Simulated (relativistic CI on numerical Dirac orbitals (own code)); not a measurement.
Computed by Dirac-Coulomb-Breit CI, separate exchange-only KLI orbitals for each configuration, model QED, unscaled Slater integrals (own radial code, finite nucleus).

The strongest absorption lines from the ground level of an ion, among the configurations computed and to levels below about 33500 eV (vacuum wavelength in Å, gf): 0.4710 (1.1), 0.4712 (1.2), 0.4712 (0.56), 0.4853 (0.56), 0.5026 (0.55), 0.6376 (1.4), 0.6398 (2), 0.6399 (2.7).

(1) Which ion is it?
A. Ra79+
B. Cm87+
C. Rf95+
D. Rf93+

Answers

(1) C. Rf95+ has 9 electrons and the ground level 2s²2p⁵ ²P°3/2; the strongest line goes to 2s²2p⁴3d ²D5/2. The pattern of lines fixes the number of electrons, and along that sequence the line energies rise steadily with the charge (about as its square where n changes within one kind of shell, about linearly where n is kept but much faster in heavy ions where fine structure, which grows about as Z⁴, sets the gap, and irregularly where shells cross), which fixes Z. Configurations outside the model, such as inner-shell arrays, can give stronger lines. At this charge energies of transitions that change n are usually good to better than 1 %, and those within a shell (Δn = 0) to a few per cent.

LS names give the leading component of a level, which can be under half, so a name can repeat, a term be missing and a line seem to break the LS rules.

Run time: the run behind this took 0.44 s of wall time on one thread (processor not recorded).
